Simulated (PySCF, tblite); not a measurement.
Isomers of C3H8F2OSi2. Method: GFN2-xTB as coded in tblite; computed harmonic values from a numerical Hessian at the method's own geometry, unscaled. Against measured fundamentals such values can be off by several per cent, at times by over 20. Modes of hydrogen on silicon can be 10 to 20 % off. One conformer each.

Electronic energies: PBE0/pcSseg-1 single points on the GFN2-xTB geometries (PySCF, gas phase).

| SMILES | electronic energy, lowest = 0 (kJ/mol) |
| --- | --- |
| CO[SiH2]C([SiH3])=C(F)F | 0.0 |
| F/C=C(/F)[C@H]([SiH3])O[SiH3] | 119.4 |
| FC(F)O[C@]1([SiH3])C[SiH2]1 | 157.7 |

Problem. How do GFN2-xTB zero-point energies change the relative energies?

Solution. 
```json
{"SMILES": "CO[SiH2]C([SiH3])=C(F)F", "ZPE (kJ/mol)": "256.9", "of it from modes above 1550 cm⁻¹": "131.2", "electronic (kJ/mol)": "0.0", "with ZPE, lowest = 0 (kJ/mol)": "0.0", "lowest mode (cm⁻¹)": "35", "rings": "0"}
{"SMILES": "F/C=C(/F)[C@H]([SiH3])O[SiH3]", "ZPE (kJ/mol)": "250.1", "of it from modes above 1550 cm⁻¹": "128.4", "electronic (kJ/mol)": "119.4", "with ZPE, lowest = 0 (kJ/mol)": "112.7", "lowest mode (cm⁻¹)": "29", "rings": "0"}
{"SMILES": "FC(F)O[C@]1([SiH3])C[SiH2]1", "ZPE (kJ/mol)": "258.0", "of it from modes above 1550 cm⁻¹": "123.2", "electronic (kJ/mol)": "157.7", "with ZPE, lowest = 0 (kJ/mol)": "158.8", "lowest mode (cm⁻¹)": "33", "rings": "1"}
```

The zero-point energies span 7.9 kJ/mol, from `F/C=C(/F)[C@H]([SiH3])O[SiH3]` to `FC(F)O[C@]1([SiH3])C[SiH2]1`. The order is unchanged.

Problem. And how do the electronic energies of GFN2-xTB itself compare?

Solution. `CO[SiH2]C([SiH3])=C(F)F` 0.0; `F/C=C(/F)[C@H]([SiH3])O[SiH3]` 4.2; `FC(F)O[C@]1([SiH3])C[SiH2]1` 191.2 kJ/mol, lowest = 0. Against the energies above, taken from the same isomer `CO[SiH2]C([SiH3])=C(F)F`, the largest difference is 115.2 kJ/mol.

Wall time of the runs with 16 atoms in the input: PBE0/pcSseg-1 NMR shielding in PySCF (3 runs), 50 to 56 s each. They ran on one thread of Arm Neoverse N1. Each time covers all that its run computed. The hosts were shared with other jobs.
